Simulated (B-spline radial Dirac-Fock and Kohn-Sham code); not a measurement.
**Kohn-Sham estimates against Dirac-Fock for the levels of Th**

System: neutral thorium, [Rn] 6d1 7s2 7p1 (an excited configuration).

The density-functional columns are spherical, spin-unpolarised Dirac-Kohn-Sham results without Breit or QED terms: −ε is minus the orbital energy of the initial state and ΔSCF the difference of two total energies. The reference in the last column comes from ΔSCF Dirac-Fock with Breit, self-energy and vacuum polarisation, finite nucleus, configuration average. All numbers are from a radial finite-basis atomic code, in eV; a selection of levels is shown. The Kohn-Sham columns are given as differences from the reference. For the 1s level of heavy atoms much of the gap between ΔSCF and the reference is the Breit and QED part, -681.2 eV here; for other levels the error of the functional can be larger.

| level | LDA −ε − DF | LDA ΔSCF − DF | Dirac-Fock |
| --- | --- | --- | --- |
| 1s | -68.4 | +674.3 | 109653.8 |
| 2s | -184.6 | -42.5 | 20489.2 |
| 2p1/2 | -115.0 | +71.0 | 19704.2 |
| 2p3/2 | -151.5 | -5.1 | 16311.6 |
| 3s | -113.4 | -70.1 | 5203.0 |
| 3p1/2 | -89.7 | -42.7 | 4849.3 |
| 3p3/2 | -90.8 | -50.2 | 4065.2 |
| 3d3/2 | -66.3 | -17.2 | 3504.5 |
| 3d5/2 | -69.0 | -22.1 | 3345.9 |
| 4s | -67.5 | -47.9 | 1347.8 |
| 4p1/2 | -57.3 | -37.6 | 1189.0 |
| 4p3/2 | -56.1 | -38.1 | 985.2 |
| 4d3/2 | -41.5 | -23.4 | 730.4 |
| 4d5/2 | -41.3 | -23.7 | 692.7 |
| 4f5/2 | -20.2 | -2.1 | 356.3 |
| 4f7/2 | -20.6 | -2.7 | 347.0 |
| 5s | -25.7 | -15.7 | 309.9 |
| 5p1/2 | -19.8 | -10.2 | 247.2 |
| 5p3/2 | -20.3 | -11.5 | 200.9 |
| 5d3/2 | -8.7 | -0.7 | 105.8 |
| 5d5/2 | -8.7 | -0.9 | 98.93 |
| 6s | -8.1 | -2.9 | 56.36 |
| 6p1/2 | -4.2 | +0.5 | 35.99 |
| 6p3/2 | -4.0 | +0.3 | 27.71 |
| 6d | -2.2 | +1.0 | 7.07 |
| 7s | -1.1 | +1.5 | 6.83 |
| 7p | -1.5 | +0.5 | 3.66 |

Values without a named source are computed, but for edge energies of neutral atoms, which are taken from tables.
